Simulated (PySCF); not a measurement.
These 2 structures share the formula C3H12InN. Method used: PBE0-D3(BJ)/def2-SVP geometry optimisation, gas phase, def2 core potentials past Kr (PySCF 2.14.0). One conformer each; no zero-point energy, no entropy. No frequencies were run at this level. Point groups hold within 0.08 Å.

Question: Order them by energy at this level, lowest first, and give relative energies in kcal/mol.
A. In(NMe3)H3 (`[H][In]([H])([H])<-[N](C)(C)C`)
B. `[CH3][In]([CH3])([CH3])<-[NH3]` (In(NH3)Me3)

Answer: B (0.0), A (19.9).

```tsv
SMILES	E (Eh)	E rel (kcal/mol)	dipole (D)	point group	A, B, C (MHz)
[CH3][In]([CH3])([CH3])<-[NH3]	-366.08381	0.0	4.46	near C3v	2232, 2224, 2124
[H][In]([H])([H])<-[N](C)(C)C	-366.05208	19.9	4.40	–	4527, 1386, 1386
```

Question: How do the relative energies change in single points at KT2/pcSseg-1 (def2-TZVP on In) (no added dispersion term) on the same geometries?

Answer: 
| SMILES | PBE0-D3(BJ)/def2-SVP (kcal/mol) | KT2/pcSseg-1 (def2-TZVP on In) (kcal/mol) | shift |
| --- | --- | --- | --- |
| [CH3][In]([CH3])([CH3])<-[NH3] | 0.0 | 0.0 | 0.0 |
| [H][In]([H])([H])<-[N](C)(C)C | 19.9 | 21.6 | +1.7 |

Each column counts from its own lowest isomer. The order is unchanged; the largest shift is 1.7 kcal/mol.

Wall times with 17 atoms in the input: KT2/pcSseg-1 In:def2-TZVP NMR shielding (2 runs), 53 s to 1.9 min each; PBE0-D3(BJ)/def2-SVP geometry optimisation (2 runs), 3.4 to 5.2 min each. They ran on one thread of Arm Neoverse N1 or Intel Xeon at 2.5 GHz. This isn't a like-for-like benchmark. The hosts were shared with other jobs.
